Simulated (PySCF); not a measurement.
Compound: C4H7B.
InChI=1S/C4H7B/c5-4-2-1-3(2)4/h2-4H,1,5H2/t2-,3+,4-

The closed-shell ground state was solved at several levels (PySCF, density fitting, gas phase, non-relativistic). One conformer (not necessarily the lowest) at the PBE0-D3(BJ)/def2-SVP geometry, without solvent, vibrations or thermal averaging.

| level | basis functions | total energy (Eh) | HOMO (eV) | LUMO (eV) | gap (eV) | dipole (D) |
| --- | --- | --- | --- | --- | --- | --- |
| PBE0/def2-SVPD | 156 | -181.0311 | -7.13 | -1.24 | 5.89 | 1.62 |
| B3LYP/pcJ-1 | 205 | -181.3925 | -6.90 | -1.44 | 5.46 | 1.68 |
| PBE0/pcSseg-1 | 120 | -181.1265 | -7.12 | -1.22 | 5.90 | 1.66 |

(1) Estimate the row for PBE0/pcSseg-2, a basis of 278 functions; the other rows only guide the guess.

(2) How much does the basis alone move the frontier levels among the 3 PBE0 rows (the withheld one included)?

(3) How far do the dipole and the HOMO energy spread over the levels?

Answers

(1) Total energy -181.2132 Eh, HOMO -7.09 eV, LUMO -1.27 eV, gap 5.82 eV, dipole 1.62 D.

(2) The HOMO by 0.04 eV and the LUMO by 0.05 eV. By rising basis size (HOMO, LUMO in eV): pcSseg-1 -7.12, -1.22; def2-SVPD -7.13, -1.24; pcSseg-2 -7.09, -1.27.

(3) The dipole runs from 1.62 to 1.68 D (mean 1.64 D) and the HOMO from -7.13 to -6.90 eV.

Wall-clock times with 12 atoms in the input: PBE0/pcSseg-1 NMR shielding, 12 s; B3LYP/pcJ-1 indirect spin-spin coupling, 41 s; PBE0/pcSseg-2 NMR shielding, 42 s; TDDFT PBE0/def2-SVPD, 48 s. They ran on one thread (processor not recorded). Each time covers all that its run computed.
